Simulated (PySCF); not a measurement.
## Hf(C5H4Et)Cl3: computed shieldings and shifts

Hf(C5H4Et)Cl3, C7H9Cl3Hf, point group C1.

Bonds: Hf1-C2, Hf1-C5, Hf1-C6, Hf1-C7, Hf1-C8, Hf1-Cl18, Hf1-Cl19, Hf1-Cl20, C2-C3, C2-C5, C2-C8, C3-C4, C5-C6, C6-C7, C7-C8. C3 carries H9, H10; C4 carries H11, H12, H13; C5 carries H14; C6 carries H15; C7 carries H16; C8 carries H17.

GIAO calculations in PySCF 2.14 on the PBE0-D3(BJ)/def2-SVP structure: isolated species, scalar relativity only through the core potential, equivalent atoms averaged; basis pcSseg-1 (def2-TZVP on Hf).

(1) Give the isotropic shieldings (ppm) with B3LYP, PBE0.

(2) And the chemical shifts, against references computed in the same way?

(3) Which part of the shielding of Cl18/Cl19/Cl20 depends on the functional?

## Answers

(1) 
```tsv
atoms	environment	B3LYP	PBE0
Cl18/Cl19/Cl20	chlorine bonded to Hf	555	579
C2	carbon bonded to 3 C, Hf	38.2	45.1
C5/C8	carbon bonded to 2 C, Hf, H	56.5	62.5
C6/C7	carbon bonded to 2 C, Hf, H	59.7	65.5
C3	carbon bonded to 2 C, 2 H	151.1	157.5
C4	carbon bonded to C, 3 H	158.6	164.5
H14/H17	hydrogen on a carbon bonded to 2 C, Hf	24.87	24.64
H15/H16	hydrogen on a carbon bonded to 2 C, Hf	24.97	24.75
H9/H10	hydrogen on a carbon bonded to 2 C	28.86	28.75
H11/H12/H13	hydrogen on a carbon bonded to C	30.07	29.96
HOMO–LUMO gap (eV)	–	5.68	6.10
```

(2) 
```tsv
atoms	nucleus, reference	B3LYP	PBE0
Cl18/Cl19/Cl20	$^{35}$Cl, HCl	376	364
C2	$^{13}$C, TMS	141.0	139.3
C5/C8	$^{13}$C, TMS	122.7	121.9
C6/C7	$^{13}$C, TMS	119.6	118.9
C3	$^{13}$C, TMS	28.2	26.9
C4	$^{13}$C, TMS	20.6	19.9
H14/H17	$^{1}$H, TMS	6.52	6.63
H15/H16	$^{1}$H, TMS	6.41	6.52
H9/H10	$^{1}$H, TMS	2.52	2.52
H11/H12/H13	$^{1}$H, TMS	1.31	1.30
```

(3) Diamagnetic: B3LYP 1150, PBE0 1149 ppm; paramagnetic: B3LYP -595, PBE0 -570 ppm. The diamagnetic part, set mainly by inner electrons, hardly moves; the paramagnetic part goes with low-lying magnetically allowed excitations and carries the spread.

Hf is described by an effective core potential, so it has no shielding of its own here; spin–orbit effects on the atoms bonded to it, which can be large, are absent, and the values of these neighbours are rough. The averaged Cl atoms aren't alike in the static structure (σ from 537 to 567 ppm); the average presumes fast exchange among these sites.

Wall-clock times with 20 atoms in the input: B3LYP/pcSseg-1 Hf:def2-TZVP NMR shielding, 2 min; PBE0/pcSseg-1 Hf:def2-TZVP NMR shielding, 2.8 min. They ran on one thread of AMD EPYC. Each time covers all that its run computed. The hosts were shared, so the times are rough.
